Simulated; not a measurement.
A geometry optimisation was started from the structure below. HfCl3(OSiH3) (intended: bonds 3 Cl–Hf, 1 Hf–O, 3 H–Si, 1 O–Si), bond Si6-H7 stretched by 0.9 A.

```xyz
9

Hf     0.4194     0.6740     1.2717
Cl     2.1983     1.7436     2.1412
Cl    -0.6829    -0.1998     3.0227
Cl    -0.9378     2.2306     0.3906
O      0.7353    -0.5444    -0.0885
Si    -0.0714    -0.8461    -1.4674
H     -2.2594    -1.5577    -0.8786
H      0.6923    -1.8966    -2.1355
H     -0.0940     0.3966    -2.2562
```
Charge 0, spin multiplicity 3.

Problem. Where does a relaxation with B3LYP (VWN5)/def2-TZVP with def2 ECPs, unrestricted as run take it?

Solution. After 49 energy evaluations the energy has fallen by 38.3 kcal/mol and it ends as separated Cl3H2HfOSi + H (closest contact Cl3···H7 5.5 Å). Against the start: the Hf–O–Si angle opens and Hf1···Si6 lengthens (3.17 → 3.57 Å); this is a contact across the oxygen, not a real bond, though the distance rule counts it at the start. The end point (C1): no bound minimum reached, the pieces drift apart.

Final geometry:
```xyz
9

Hf     0.2263     0.6834     0.9447
Cl     2.1006     1.5118     2.1016
Cl    -0.7870    -1.0554     2.1643
Cl    -1.3186     2.4130     0.5443
O      0.8108    -0.0152    -0.7440
Si     1.2261    -0.6387    -2.2226
H     -6.2556    -1.6972     2.3212
H      2.2788    -1.6707    -2.0248
H      1.7184     0.4692    -3.0846
```

At the end point <S²> = 2.00. Spin–orbit coupling is left out, which matters for heavy atoms. The multiplicity was held at 3; other spin states were not compared, and one may lie lower. Which piece holds the spin is not read from the run. Distances between the pieces and their soft modes are only loosely converged. Bonds are judged by distance (1.2 times the sum of covalent radii, 1.32 for bridging hydrogen, 1.5 where pieces are held stiffly; atoms across a flat four-ring of two O, N, S or halogen bridges, and doubly bridged s-block atoms, are not joined).
